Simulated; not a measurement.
H2OSSi, SMILES `O[Si]S` (charge 0, multiplicity 1).

Z-matrix (Å, degrees):
```
Si
O 1 1.6463
H 2 0.9603 1 123.04
S 1 2.1759 2 104.25 3 0.00
H 4 1.3459 1 99.77 2 0.06
```
Charge 0, spin multiplicity 1.

**Question.** Give the natural occupations of the active orbitals, the CASSCF energy and the corrected energy for frozen-core SC-NEVPT2@CASSCF(2e,2o)/cc-pVTZ // PBE0-D3(BJ)/def2-TZVP.

**Answer.** 
```json
{
  "natural_occupations": "1.93, 0.07",
  "CASSCF energy": "-762.6182 Ha",
  "corrected_energy": "-763.1143 Ha"
}
```
